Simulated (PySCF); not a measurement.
Isomers of C6H9NS, one GFN2-xTB conformer each. Single-point energies are computed at PBE0/pcSseg-1 (PySCF, gas phase, no added dispersion term), electronic only.

**Question.** Rank them by PBE0/pcSseg-1 energy, lowest first (kcal/mol).
A. `[CH3:1][C:2](=[S:3])[C:4]1=[CH:5][CH2:6][NH:7][CH2:8]1` with C1–C2–C4–C5 1°, C4–C5–C6–N7 -12°, C5–C6–N7–C8 19°, C6–N7–C8–C4 -19°, C2–C4–C8–N7 -169°
B. `[CH3:1][CH:2]([CH3:3])[c:4]1[cH:5][cH:6][s:7][n:8]1` with C1–C2–C4–C5 -61°
C. `[CH3:1][C@@H:2]([SH:3])[C@H:4]1[CH2:5][C@@H:6]1[C:7]#[N:8]` with C1–C2–S3–H 63°, C1–C2–C4–C5 94°

**Answer.** B (0.0), A (20.2), C (21.3).

As drawn, the lowest has an aromatic ring, which the highest lacks; the highest has a three-membered ring, a C≡N group and an S–H bond, which the lowest lacks. Neighbours under 2.5 kcal/mol apart (CC(=S)C1=CCNC1 and C[C@@H](S)[C@H]1C[C@@H]1C#N) can change places with a better method, another conformer or zero-point energy. GFN2-xTB itself gives, in the same order: 0.0, 22.9, 33.2. Both levels put the same isomer lowest; measured from each level's own lowest isomer, the values differ by up to 11.9 kcal/mol (C[C@@H](S)[C@H]1C[C@@H]1C#N: 33.2 against 21.3).

**Question.** Which frontier levels, dipoles and rotational constants go with these structures?

**Answer.** 
```csv
SMILES,"HOMO (eV, PBE0/pcSseg-1)",LUMO (eV),dipole (D),"A, B, C (MHz)"
CC(C)c1ccsn1,-7.32,-0.74,2.23,"3974, 1085, 1043"
CC(=S)C1=CCNC1,-6.30,-2.54,3.63,"3432, 1168, 891.9"
C[C@@H](S)[C@H]1C[C@@H]1C#N,-7.12,0.30,4.66,"2815, 1030, 823.7"
```

Run times: 3 timed runs behind this (PBE0/pcSseg-1 NMR shielding; inputs of 17 atoms) took 23 to 31 s of wall time each, on one thread (processor not recorded).
